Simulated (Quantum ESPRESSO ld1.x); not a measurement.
Excited configurations of Bk52+: one electron is placed in a higher orbital outside [Kr] 4d8. The ground configuration is [Kr] 4d9. All-electron calculation, Dirac Kohn-Sham, relativistic LDA (MacDonald-Vosko exchange, VWN5 correlation), spin-unpolarised, spherical densities, point nucleus; open shells fill j = l - 1/2 first. Program: ld1.x of Quantum ESPRESSO 7.5. Excitation = E - E(ground); binding = E(ion) - E, where the ion is the core of charge +53; n* = 53/sqrt(2 binding) in atomic units. These energies are relativistic, and a one-electron ion of charge +53 with no core already has n* below n in this formula (Dirac formula, point nucleus: 5p1/2 4.934, 5f5/2 4.986, 6p1/2 5.932, 7s1/2 6.930, 7d3/2 6.970, 7f5/2 6.983). The quantum defect is therefore taken as that value minus n*, so that it holds no relativistic shift of the bare ion.

outer orbital,excitation (eV),binding (eV),n*,quantum defect,eigenvalue (eV),<r> (bohr)
5p1/2,971.10,2185.5,4.182,0.752,-2162.5,0.4819
5f5/2,1425.0,1731.6,4.698,0.288,-1710.1,0.5118
6p1/2,1740.2,1416.4,5.194,0.737,-1403.3,0.7496
7s1/2,2135.5,1021.1,6.118,0.812,-1012.2,1.062
7d3/2,2251.0,905.69,6.496,0.474,-897.38,1.142
7f5/2,2306.2,850.45,6.704,0.279,-842.23,1.160

The Delta-SCF ionisation energy is 3156.6 eV (NIST Atomic Spectra Database: 3154 eV, theoretical). Self-interaction in the functional shifts the binding energies and quantum defects, so they are the method's values and not measured ones. Spin polarisation and multiplet splitting are left out, so open shells lie too high by an amount that depends on their filling.

Beside tabulated values, note that spin-unpolarised runs miss the spin-polarisation part of the exchange energy of open shells.

Timing: 8 timed runs behind this took 0.63 to 1.2 s of wall time each (median 0.99 s), on one thread (processor not recorded).
